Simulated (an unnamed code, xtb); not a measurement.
## Relaxing a trial structure of CHCl2Si

The starting geometry of this gas-phase doublet has its atoms placed at random.

```xyz
5

C     0.2167   -0.9552   -0.3190
Cl    1.7223   -0.5520    0.9614
Cl    0.7991    0.9687    0.7655
Si   -1.1448   -0.4619    1.1896
H     1.5525   -0.5308   -0.2386
```

**Question.** Guess where an optimisation with r2SCAN-D4/def2-SVP ends from this start.

**Answer.** It ends as a structure given below by its coordinates. Distances that change by over a tenth: C1–Cl2 (2.02 → 1.71 Å). Contacts that open: Cl2–Cl3 (1.79 → 3.37 Å), Cl2–H5 (1.21 → 2.35 Å). Contacts that close: C1–H5 (1.40 → 1.10 Å), Cl3–Si4 (2.45 → 2.10 Å).

The energy falls by 14.40 eV over 18 steps:

```tsv
step	E − E(last) (eV)
1	14.399
3	6.540
5	3.660
7	1.808
9	0.467
10	0.284
12	0.108
14	0.031
16	0.005
18	0.000
```

Final geometry (Å):

```xyz
5

C     0.8182   -0.8402    0.0689
Cl    2.2680   -0.7953    0.9709
Cl   -0.0716    1.4956    1.7882
Si   -0.7103    0.2496    0.2178
H     0.8413   -1.6409   -0.6870
```

From the same start GFN2-xTB reaches the same bonding as this run.

From so rough a start the end depends on the optimiser's path, so another program may land elsewhere. The end wasn't checked by frequencies. Open shells are spin-unrestricted. Run with the unnamed code, 110 s on 2 threads of Intel(R) Xeon(R) Platinum 8259CL CPU @ 2.50GHz (Skylake/Cascade Lake) (shared host).
